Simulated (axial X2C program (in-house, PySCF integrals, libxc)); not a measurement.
**HsF⁺: from Re and ωe to a spectrum**

A bond curve at the PBE0 level, with spin–orbit coupling, was computed with an in-house all-electron X2C program for linear molecules (integrals from PySCF) (basis Hs dyall-cv3z [14s16p12d9f4g], F dyall-av3z [7s6p3d2f] (cores contracted in-house)) for the state Ω = 0 (closed shell). Its fit gives Re = 1.8311 Å, ωe = 784.4 cm⁻¹, ωexe = 3.14 cm⁻¹ and αe = 1.499e-03 cm⁻¹; the masses are 270.0000 and 18.9984 u. Two-component means X2C with spin–orbit coupling and atomic mean-field Coulomb and Gaunt terms.

Task: Find the reduced mass, Be and the force constant.

Result: From the PBE0 values: μ = 17.7495 u. Be = 16.8576/(μ Re²) = 0.2833 cm⁻¹. k = 5.8918×10⁻⁷ μ ωe² = 6.43 mdyn/Å.

Task: Give B0, the J = 1←0 line in GHz and the most populated J at 300 K (kT = 208.5 cm⁻¹).

Result: B0 = Be − αe/2 = 0.2825 cm⁻¹; 2B0 = 16.94 GHz; J(max) ≈ √(kT/2B0) − 1/2 = 18.7, so J = 19.

Task: Where do the fundamental and the first overtone lie?

Result: ν(1←0) = ωe − 2ωexe = 778.1 cm⁻¹; ν(2←0) = 2ωe − 6ωexe = 1550.0 cm⁻¹.

Task: Estimate the centrifugal constant by the Kratzer relation.

Result: D = 4Be³/ωe² = 1.48e-07 cm⁻¹.

Task: Estimate De from a Morse curve and compare with the computed well depth of 3.270 eV to Hs+ + F.

Result: De(Morse) = ωe²/(4ωexe) = 6.074 eV against 3.270 eV computed, a ratio of 1.86. The extrapolation overshoots: the well softens faster than a Morse curve, or the lowest atomic limit lies below the one to which the curve heads.

The state is a single determinant with fixed occupations, the lowest that a limited PBE0 search found. De is counted from the lowest determinant-based energies of the atoms at the same level, without counterpoise correction. The 2c atoms are single determinants rather than J levels; their spin–orbit lowering is only partly caught, and De is too large by that part. This holds for PBE0. The 2c shell is closed although the spin-free state is open, so other pairings can mix in. Without a current term, density functionals place determinants with orbital angular momentum somewhat too high. The lowest spin-free determinant has another configuration (M_S = 2, Λ = 0), so the order of states is uncertain and this need not be the ground state.

Time and hardware: the run behind this (2 atoms in its input) took 5.8 s on one thread of Intel Xeon 6975P-C (Granite Rapids). The host was shared with other jobs, which can slow a run.
